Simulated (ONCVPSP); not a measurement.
**PBE ONCV dataset for thorium (Th), scalar-relativistic all-electron reference.**

ONCVPSP 4.0.1 input, shortened (lines: element, Z, core and valence counts, functional; n l f; lmax; l rc ep ncon nbas qcut; lloc lpopt rc5 dvloc0; l nproj debl; icmod fcfact rcfact), PBE, scalar-relativistic:

```
  Th 90.00   14    3        4      upf
    1    0    2.00
    2    0    2.00
    2    1    6.00
    3    0    2.00
    3    1    6.00
    3    2   10.00
    4    0    2.00
    4    1    6.00
    4    2   10.00
    4    3   14.00
    5    0    2.00
    5    1    6.00
    5    2   10.00
    6    0    2.00
    6    1    6.00
    6    2    2.00
    7    0    2.00
    3
    0    3.50    0.00    5   10    1.70
    1    2.85    0.00    4    7    4.20
    2    3.55    0.00    4    8    4.10
    3    2.75    0.12    4    8    4.10
    4    5    2.05    2.00
    0    3    2.70
    1    2    3.00
    2    2    2.20
    3    2    3.70
    3    4.75    1.70
```

In the f channel the program set the typed energies aside and used -0.140, 3.560 Ha.

Poles of the logarithmic derivatives, all-electron (AE) and pseudo (PS). s: poles at -1.7, 0.6, 3.3 (AE) and 0.6, 3.3 (PS) Ha. p: poles at -0.7, 2.6 (AE) and -0.7, 2.6 (PS) Ha. d: poles at 0.1, 2.1 (AE) and 0.1, 2.1, 4.6 (PS) Ha. f: poles at -0.0, 2.4 (AE) and -0.0, 2.6 (PS) Ha. Test radii: s 3.56, p 2.89, d 3.60, f 2.78 bohr.

* Cutoffs needed: 4.6 Ha and 7.2 Ha (the cutoffs (Ha) at which the residual kinetic energy of the hardest occupied pseudo-wave falls to 1 and 0.1 mHa per electron) The cutoffs count occupied waves only; projector 2 of the f channel, the hardest unoccupied one, needs 48 Ha at the loose tolerance.
* Ghost test: no bound ghost flagged; GHOST(+) flagged for s at 64.2 eV
* Largest excitation error: -221 meV (all-electron minus pseudo) for 6p6 6d1 7s0, out of 4 test configurations
* rms error of d²Exc/dni dnj: 2.58 mHa without and 2.48 mHa with the model core

Run time: the ONCVPSP run behind this needed 4.9 s (wall time) on one thread (processor not recorded).
